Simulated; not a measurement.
Results of a calculation; reference values are marked as such.
Th, 90 electrons, occupied as [Rn] 6d1.5 7s2 7p0.5 (fractional occupations, a model configuration). Level of theory: Dirac Kohn-Sham, PBE, spin-unpolarised, spherical densities, point nucleus; open shells fill j = l - 1/2 first (a radial shooting solver on a logarithmic mesh with Libxc functionals).

X-ray form factor f0, the Fourier transform of the density (f0(0) = 90):

| sin(theta)/lambda (1/angstrom) | f0 (electrons) |
|---|---|
| 0.05 | 88.055 |
| 0.1 | 83.820 |
| 0.15 | 79.272 |
| 0.2 | 74.949 |
| 0.25 | 70.856 |
| 0.3 | 67.006 |
| 0.4 | 60.145 |
| 0.5 | 54.291 |
| 0.6 | 49.189 |
| 0.8 | 40.794 |
| 1 | 34.408 |
| 1.25 | 28.271 |
| 1.5 | 23.461 |
| 2 | 17.171 |

Run time: the calculation behind this took 0.21 s (wall time) on one thread (processor not recorded).
